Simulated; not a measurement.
Results of a calculation; reference values are marked as such.
Task: The mean radii <r> (bohr) of the occupied orbitals of an atom or ion are listed with their occupations. Code: a radial shooting solver on a logarithmic mesh with Libxc functionals. Model: Dirac Kohn-Sham, PBE, spin-unpolarised, spherical densities, point nucleus.

| orbital | occ. | <r> |
|---|---|---|
| 1s1/2 | 2 | 0.01257 |
| 2s1/2 | 2 | 0.05193 |
| 2p1/2 | 2 | 0.04175 |
| 2p3/2 | 4 | 0.05270 |
| 3s1/2 | 2 | 0.1356 |
| 3p1/2 | 2 | 0.1270 |
| 3p3/2 | 4 | 0.1467 |
| 3d3/2 | 4 | 0.1261 |
| 3d5/2 | 6 | 0.1317 |
| 4s1/2 | 2 | 0.2933 |
| 4p1/2 | 2 | 0.2909 |
| 4p3/2 | 4 | 0.3288 |
| 4d3/2 | 4 | 0.3234 |
| 4d5/2 | 6 | 0.3344 |
| 4f5/2 | 6 | 0.3190 |
| 4f7/2 | 8 | 0.3243 |
| 5s1/2 | 2 | 0.6015 |
| 5p1/2 | 2 | 0.6220 |
| 5p3/2 | 4 | 0.7024 |
| 5d3/2 | 4 | 0.7745 |
| 5d5/2 | 6 | 0.8025 |
| 6s1/2 | 2 | 1.332 |
| 6p1/2 | 2 | 1.493 |
| 6p3/2 | 4 | 1.771 |
| 5f5/2 | 6 | 1.233 |
| 7s1/2 | 2 | 3.989 |
| 5f7/2 | 3 | 1.293 |

Name the element and its charge. Open shells, if any, fill j = l - 1/2 first.

Result: Z = 97, berkelium, charge 0: Bk in [Rn] 5f9 7s2. The 1s radius gives Z: for a bare nucleus <r> = (2 gamma + 1)/(2Z) with gamma = sqrt(1 - (Z/c)^2), 0.01244 bohr for Z = 97, and screening makes it slightly larger (0.01257 here). The occupations add up to 97, and the charge is Z minus that.

Time and hardware: the run behind this took 0.31 s (wall time) on one thread (processor not recorded).
